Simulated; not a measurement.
The cluster BC₇, relaxed as a doublet with UKS PBE-D4/def2-SVP, starting from the GFN1-xTB geometry. Force threshold 0.02 eV/Å.

The relaxation made no stability test and no search for a lower SCF solution. The structure comes from a short search, and lower isomers may exist.

Start:

```xyz
8

B     1.010    0.508   -1.202
C    -1.669    0.666    1.150
C     1.667   -0.774   -1.086
C    -0.889    1.206    0.143
C    -0.044   -1.319    0.773
C    -0.943   -0.456    1.111
C     0.890   -1.221   -0.136
C    -0.021    1.389   -0.753
```

Question: Estimate the energy that the relaxation releases and the steps that it takes.

Answer: 0.33 eV, in 10 steps; 11 s on 4 threads of Arm Neoverse V2 on a shared host. No frequencies were taken in this run, so the end may be a saddle point.

Question: Does the start keep its bonding and symmetry?

Answer: By distances, no bond broke or formed. The bond that changes most is B1–C7, from 2.03 to 1.94 Å (atoms count from 1). Point group Cs at the start, Cs at the end, both within 0.05 Å.

Question: Predict the relaxed structure.

Answer: 
Cartesian coordinates in Å:
```
B 0.889 0.490 -1.081
C -1.556 0.630 1.067
C 1.637 -0.766 -1.066
C -0.848 1.246 0.081
C -0.043 -1.486 0.863
C -0.897 -0.522 1.106
C 0.845 -1.186 -0.112
C -0.028 1.594 -0.858
```
Bond lengths: 6 × C–C 1.29 to 1.36 Å; 2 × B–C 1.45 to 1.46 Å.
